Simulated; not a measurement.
Abridged output of a molecular run:

```
Functional definition: HF
1745 factors; integrals over basis functions are off by at most 1.2e-3 eV
mean field evaluation 1: about -21124.8717 eV, gradient 5.7e1 eV
mean field evaluation 2: about -21125.1747 eV, gradient 5.7e1 eV
mean field evaluation 4: about -21131.8159 eV, gradient 5.3e0 eV
mean field evaluation 8: about -21131.9494 eV, gradient 6.9e-1 eV
mean field evaluation 16: about -21131.9542 eV, gradient 1.2e-6 eV
mean field -21131.95419200 eV, -776.5849928029 hartree, gradient 2.1e-6 eV, S^2 0.000000; 0 other end points of the search recorded, 0 dependent functions left out
14 core orbitals not correlated: weight in the atoms' cores, before any rotation towards them, 1.000 or more for the frozen orbitals, at most 0.000 for the correlated occupied ones
reference -21131.95419200 eV, -776.5849928029 hartree; 17, 17 occupied and 261, 261 virtual orbitals, 1745 factors
second order -28.32493830 eV of doubles, -0.00000000 eV of singles
cycle   1  -28.39367109 eV  change   -6.9e-2 eV  update   1.3e-1
cycle   2  -29.14050991 eV  change   -7.5e-1 eV  update   4.4e-2
cycle   3  -29.35627392 eV  change   -2.2e-1 eV  update   2.6e-2
cycle   4  -29.33819214 eV  change    1.8e-2 eV  update   7.6e-3
cycle   5  -29.33339849 eV  change    4.8e-3 eV  update   4.7e-3
cycle   6  -29.33650303 eV  change   -3.1e-3 eV  update   2.0e-3
cycle   7  -29.33607609 eV  change    4.3e-4 eV  update   1.1e-3
cycle   8  -29.33562092 eV  change    4.6e-4 eV  update   4.2e-4
cycle   9  -29.33581955 eV  change   -2.0e-4 eV  update   2.1e-4
cycle  10  -29.33587724 eV  change   -5.8e-5 eV  update   1.2e-4
cycle  11  -29.33578711 eV  change    9.0e-5 eV  update   7.9e-5
cycle  12  -29.33585032 eV  change   -6.3e-5 eV  update   5.9e-5
cycle  13  -29.33582691 eV  change    2.3e-5 eV  update   3.7e-5
perturbative correction -1.21710170 eV, -0.0447276627 hartree
Total energy: -21162.50712061 eV, -777.7077922200 hartree
```

Its atoms:

Cartesian coordinates in Å:
```
N 0.129 0.795 0.782
Si -1.118 1.133 -0.516
C -0.449 -0.512 -1.479
O -0.847 -1.009 -2.488
Al 1.012 -0.829 -0.042
O 0.547 -1.961 1.164
H -0.267 0.475 1.661
H 0.739 1.577 0.994
H -2.430 1.276 0.179
H -0.710 2.456 -1.072
H 2.534 -0.541 -0.411
H 0.861 -2.860 1.229
```

Question: Which basis set was used?
A. def2-SVP
B. def2-SVPD
C. cc-pV(Q+d)Z
D. def2-TZVPP

Answer: D. It gives 292 functions.

Question: Write the keys of the input that set method, charge and spin (a neutral closed shell needs none for the last two).

Answer: 
```yaml
correlation: {method: ccsd_t}
```

Wall time of a run on this molecule (12 atoms): CCSD(T)/def2-TZVPP single point, 4.7 min. It ran on 4 threads of Arm Neoverse V2. The host was shared with other jobs. The program was a development build.
